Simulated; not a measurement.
Mt, 109 electrons, occupied as [Rn] 5f14 6d7 7s2 (a chosen configuration; the ground configuration is not known). Method: Dirac Kohn-Sham, PBE, spin-unpolarised, spherical densities, finite nucleus; open shells fill j = l - 1/2 first; Fermi nuclear charge, rms radius 6.02 fm (estimated from 0.836 A^(1/3) + 0.57 fm); computed with a radial shooting solver on a logarithmic mesh with Libxc functionals.

Radial electron density D(r) = 4 pi r^2 rho(r):

r (bohr),D(r) (e/bohr)
0.000631,37.54
0.000862,53.05
0.001178,73.19
0.001609,98.07
0.002216,127.4
0.003027,156.5
0.004135,180.5
0.005649,192.3
0.007718,187.5
0.01054,171.2
0.0144,162.2
0.01968,179.4
0.02688,211.8
0.03702,214.7
0.05058,185.5
0.0691,194.2
0.0944,222.0
0.129,176.0
0.1762,155.7
0.2407,167.5
0.3288,97.35
0.4492,67.98
0.6186,62.23
0.8452,36.60
1.155,19.54
1.577,9.824
2.155,4.696
2.944,1.927
4.022,0.5140
5.495,0.07383
7.507,0.004636

D(r) has 5 maxima, at r = 0.00602, 0.0323, 0.0929, 0.220, 0.507 bohr, and minima at 0.0141, 0.0566, 0.160, 0.439 bohr, inside which lie 2.22, 10.59, 30.27, 63.66 electrons.

Cost: the calculation behind this needed 0.27 s (wall time) on one thread (processor not recorded).
